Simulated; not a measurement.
[Ag(CN)4]3- (AgC4N4³⁻), relaxed as a singlet with RKS r2SCAN-D4/def2-SVPD, starting from the GFN2-xTB (ALPB water) geometry. Force threshold 0.02 eV/Å.

In the def2 sets Ag takes a core potential; there is no spin–orbit coupling. A multiply charged anion in the gas phase is held together partly by the finite basis. The highest occupied level of the charge -3 singlet lies above zero (up to 5.74 eV). The electron is either unbound and held by the finite basis, or the level is raised by self-interaction error.

Start:

```xyz
9

Ag   -0.0288    0.0207    0.0037
C     0.1309   -1.8026   -1.0313
N     0.2901   -2.8249   -1.5874
C    -0.8395    1.4802   -1.2798
N    -1.2516    2.2816   -2.0332
C     1.8967    0.6005    0.6162
N     2.9769    0.8956    0.9706
C    -1.2525   -0.2409    1.6956
N    -1.9223   -0.4101    2.6456
```

**Question.** Estimate the energy that the relaxation releases and the steps that it takes.

**Answer.** 47.5 kJ/mol, in 7 steps; 30 s on 4 threads of Intel Xeon on a shared host. The force fell under the threshold at step 5, but the optimiser went on. No frequencies were taken in this run, so the end may be a saddle point.

**Question.** Does the start keep its bonding and symmetry?

**Answer.** By distances, no bond broke or formed. The bond that changes most is Ag1–C4, from 2.11 to 2.34 Å (atoms count from 1). Point group Cs at the start, Td at the end, both within 0.05 Å; within 0.015 Å the end is C2v.

**Question.** Predict the relaxed structure.

**Answer.** 
Cartesian coordinates in Å:
```
Ag 0.001 -0.001 0.000
C 0.163 -2.018 -1.145
N 0.264 -3.043 -1.722
C -0.911 1.621 -1.411
N -1.365 2.440 -2.131
C 2.113 0.674 0.696
N 3.192 1.000 1.048
C -1.384 -0.265 1.858
N -2.074 -0.407 2.806
```
Bond lengths: 4 × Ag–C 2.32 to 2.34 Å; 4 × C–N 1.18 Å.
